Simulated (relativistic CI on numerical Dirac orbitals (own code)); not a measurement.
**Level scheme of Rg⁶⁹⁺**

Method of calculation: Dirac-Coulomb-Breit CI, KLI orbitals optimised for each configuration, a model potential for QED, unscaled Slater integrals (own radial code, finite nucleus).

Configurations in the expansion (outside the closed core [Ar] 3d10): 4s²4p⁶4d⁶, 4s²4p⁶4d⁵4f, 4s²4p⁵4d⁷, 4s²4p⁵4d⁶4f, 4s4p⁶4d⁷, 4s4p⁶4d⁶4f, 4s²4p⁶4d⁵5s, 4s²4p⁶4d⁴4f5s, 4s²4p⁶4d⁵5d, 4s²4p⁶4d⁵6s, 4s4p⁶4d⁶5s, 4p⁶4d⁸, 4p⁵4d⁹, 4p⁵4d⁸4f, 4s²4p⁶4d⁴5s², 4s²4p⁶4d³4f5s², 4s²4p⁵4d⁴4f5s², 4s4p⁶4d⁴4f5s². Double excitations out of closed p, d and f shells are left out; levels of such configurations are missing from the list, as are those of other unlisted configurations, and high levels can miss mixing partners.

The lowest level is 4s²4p⁶4d⁶ ³F4, with 43 % of that term; Hund's rules for 4s²4p⁶4d⁶ give ⁵D with J = 4, of which the calculation keeps J, while another term leads.

```csv
No.,Configuration,Term,J,E (10³ cm⁻¹),%,Lifetime (s),jj configuration (%)
1,4s²4p⁶4d⁶,³F,4,0.0,43,,4d5/2^2 (99)
2,4s²4p⁶4d⁶,³P,2,49.7,35,3.24e+01,4d5/2^2 (99)
3,4s²4p⁶4d⁶,³P,0,178.4,60,7.16e-02,4d5/2^2 (99)
4,4s²4p⁶4d⁶,⁵D,3,1153.2,52,2.71e-08,4d3/2^3 4d5/2^3 (99)
5,4s²4p⁶4d⁶,⁵D,4,1153.2,47,3.14e-08,4d3/2^3 4d5/2^3 (99)
6,4s²4p⁶4d⁶,⁵D,1,1185.7,38,2.30e-08,4d3/2^3 4d5/2^3 (99)
7,4s²4p⁶4d⁶,³G,5,1200.4,63,1.44e-07,4d3/2^3 4d5/2^3 (99)
8,4s²4p⁶4d⁶,³H,6,1200.4,62,1.16e-04,4d3/2^3 4d5/2^3 (99)
9,4s²4p⁶4d⁶,³F,2,1247.2,46,5.11e-08,4d3/2^3 4d5/2^3 (99)
10,4s²4p⁶4d⁶,³D,3,1257.1,34,9.23e-08,4d3/2^3 4d5/2^3 (99)
11,4s²4p⁶4d⁶,³P,0,1303.4,51,3.88e-06,4d3/2^3 4d5/2^3 (98)
12,4s²4p⁶4d⁶,³P,1,1344.0,76,6.35e-08,4d3/2^3 4d5/2^3 (99)
13,4s²4p⁶4d⁶,¹G,4,1344.1,51,2.01e-06,4d3/2^3 4d5/2^3 (99)
14,4s²4p⁶4d⁶,³F,3,1350.0,59,1.37e-07,4d3/2^3 4d5/2^3 (100)
15,4s²4p⁶4d⁶,¹D,2,1355.2,32,3.91e-07,4d3/2^3 4d5/2^3 (99)
16,4s²4p⁶4d⁶,⁵D,2,2339.0,66,1.38e-08,4d3/2^2 4d5/2^4 (99)
17,4s²4p⁶4d⁶,⁵D,0,2355.1,67,1.23e-08,4d3/2^2 4d5/2^4 (99)
18,4s²4p⁶4d⁶,³H,4,2370.5,41,1.83e-08,4d3/2^2 4d5/2^4 (99)
19,4s²4p⁶4d⁶,⁵D,3,2384.9,39,1.88e-08,4d3/2^2 4d5/2^4 (99)
20,4s²4p⁶4d⁶,³H,5,2396.3,63,2.98e-08,4d3/2^2 4d5/2^4 (100)
21,4s²4p⁶4d⁶,¹I,6,2415.0,62,5.37e-08,4d3/2^2 4d5/2^4 (99)
22,4s²4p⁶4d⁶,³F,3,2440.5,44,2.68e-08,4d3/2^2 4d5/2^4 (99)
23,4s²4p⁶4d⁶,³D,1,2443.5,51,2.19e-08,4d3/2^2 4d5/2^4 (99)
24,4s²4p⁶4d⁶,¹G,4,2459.2,47,3.89e-08,4d3/2^2 4d5/2^4 (99)
25,4s²4p⁶4d⁶,³F,2,2469.3,35,3.39e-08,4d3/2^2 4d5/2^4 (99)
26,4s²4p⁶4d⁶,³F,2,2545.2,61,2.16e-08,4d3/2^2 4d5/2^4 (99)
27,4s²4p⁶4d⁶,³F,4,2568.9,62,3.64e-08,4d3/2^2 4d5/2^4 (99)
28,4s²4p⁶4d⁶,¹D,2,2665.8,69,4.41e-08,4d3/2^2 4d5/2^4 (99)
29,4s²4p⁶4d⁶,¹S,0,2779.7,75,3.54e-08,4d3/2^2 4d5/2^4 (99)
30,4d⁵(2F)4f,³H°,4,2957.8,22,5.11e-11,4d5/2 4f5/2 (99)
31,4d⁵(2F)4f,³G°,3,2979.0,21,4.80e-11,4d5/2 4f5/2 (99)
32,4d⁵(2F)4f,³F°,2,3001.6,25,2.25e-10,4d5/2 4f5/2 (99)
33,4d⁵(2D)4f,³H°,5,3034.1,19,4.05e-09,4d5/2 4f5/2 (98)
34,4d⁵(2D)4f,³D°,1,3052.3,26,3.49e-11,4d5/2 4f5/2 (98)
35,4d⁵(2D)4f,³P°,0,3065.2,47,9.04e-09,4d5/2 4f5/2 (99)
36,4d⁵(2D)4f,³F°,4,3389.3,27,7.15e-12,4d5/2 4f7/2 (96)
37,4d⁵(2D)4f,³H°,6,3404.3,31,8.01e-09,4d5/2 4f7/2 (98)
38,4d⁵(2F)4f,³D°,2,3447.5,22,4.41e-12,4d5/2 4f7/2 (90)
39,4d⁵(2D)4f,³G°,5,3493.6,24,1.40e-12,4d5/2 4f7/2 (85)
40,4d⁵(2F)4f,³F°,3,3510.9,19,1.88e-12,4d5/2 4f7/2 (89)
41,4s²4p⁶4d⁶,³P,1,3569.4,55,9.42e-09,4d3/2 4d5/2^5 (99)
42,4d⁵(4P)4f,³D°,1,3616.1,30,1.89e-12,4d5/2 4f7/2 (93)
43,4s²4p⁶4d⁶,¹G,4,3639.9,32,1.43e-08,4d3/2 4d5/2^5 (99)
44,4s²4p⁶4d⁶,¹D,2,3672.9,25,1.46e-08,4d3/2 4d5/2^5 (99)
45,4s²4p⁶4d⁶,³F,3,3685.4,35,1.50e-08,4d3/2 4d5/2^5 (99)
46,4p⁵4d⁷(4F),⁵G°,6,3752.7,54,2.88e-11,4p3/2^3 4d5/2^3 (98)
47,4p⁵4d⁷(2D),³P°,0,3800.6,59,2.88e-11,4p3/2^3 4d5/2^3 (98)
48,4p⁵4d⁷(2G),³G°,5,3812.4,39,1.73e-12,4p3/2^3 4d5/2^3 (85)
49,4p⁵4d⁷(2P),³D°,3,3820.6,44,3.05e-12,4p3/2^3 4d5/2^3 (89)
50,4p⁵4d⁷(2D),³F°,4,3900.4,46,2.65e-12,4p3/2^3 4d5/2^3 (86)
51,4p⁵4d⁷(2P),³P°,2,3904.6,30,2.47e-12,4p3/2^3 4d5/2^3 (87)
52,4p⁵4d⁷(4F),³F°,4,3933.2,37,2.00e-12,4p3/2^3 4d5/2^3 (79)
53,4p⁵4d⁷(2D),³P°,2,3936.6,28,2.21e-12,4p3/2^3 4d5/2^3 (85)
54,4p⁵4d⁷(2P),³D°,3,3953.2,26,1.37e-12,4p3/2^3 4d5/2^3 (64)
55,4p⁵4d⁷(2D),³P°,1,3995.8,19,1.35e-12,4p3/2^3 4d5/2^3 (58)
56,4p⁵4d⁷(2D),³D°,3,4003.1,45,3.33e-12,4p3/2^3 4d5/2^3 (87)
57,4p⁵4d⁷(2D),¹P°,1,4080.0,23,2.08e-12,4p3/2^3 4d5/2^3 (70)
58,4d⁵(2F)4f,³H°,4,4085.4,21,7.18e-11,4d3/2^3 4d5/2^2 4f5/2 (98)
59,4d⁵(2F)4f,³G°,3,4095.2,21,2.64e-11,4d3/2^3 4d5/2^2 4f5/2 (97)
60,4d⁵(6S)4f,⁷F°,2,4107.8,22,2.79e-11,4d3/2^3 4d5/2^2 4f5/2 (98)
61,4d⁵(2G)4f,³H°,5,4122.7,24,6.10e-11,4d3/2^3 4d5/2^2 4f5/2 (99)
62,4d⁵(2H)4f,³I°,6,4123.1,30,8.85e-11,4d3/2^3 4d5/2^2 4f5/2 (99)
63,4d⁵(2F)4f,³D°,1,4124.0,24,4.98e-12,4d3/2^3 4d5/2^2 4f5/2 (86)
64,4d⁵(4P)4f,⁵D°,0,4125.3,32,4.37e-11,4d3/2^3 4d5/2^2 4f5/2 (97)
65,4d⁵(2F)4f,³I°,5,4136.6,19,1.32e-10,4d3/2^3 4d5/2^2 4f5/2 (98)
66,4d⁵(4D)4f,⁵H°,3,4142.3,22,1.26e-11,4d3/2^3 4d5/2^2 4f5/2 (97)
67,4d⁵(4G)4f,³G°,4,4148.4,21,3.18e-11,4d3/2^3 4d5/2^2 4f5/2 (99)
68,4d⁵(4D)4f,⁵G°,2,4151.3,44,1.21e-10,4d3/2^3 4d5/2^2 4f5/2 (98)
69,4d⁵(2H)4f,³K°,7,4153.0,31,3.03e-10,4d3/2^3 4d5/2^2 4f5/2 (98)
70,4d⁵(2F)4f,³F°,3,4167.7,24,6.46e-11,4d3/2^3 4d5/2^2 4f5/2 (99)
```

Energies count from the lowest computed level; ° marks odd parity; lifetimes are radiative, by E1, M1, E2, M2, E3 decay to levels of this space only. Percentages are summed over parent terms; the parents shown are those of the largest component, closed shells are left out there. Filled j subshells are mostly left out of the jj labels.

The mean weight of the leading LS term, summed over parents, in these 70 levels is 40 %, and that of the leading jj configuration (from the same eigenvectors) 95 %, so jj coupling describes them better and the LS labels are nominal.

At this charge energies of transitions that change n are usually good to better than 1 %, and those within a shell (Δn = 0) to a few per cent.

LS names give the leading component of a level, which can be under half, so a name can repeat, a term be missing and a line seem to break the LS rules.

Cost: the calculation behind this needed 17 s of wall time on one thread of Intel Xeon Platinum 8259CL (Skylake/Cascade Lake). The host was shared with other jobs.
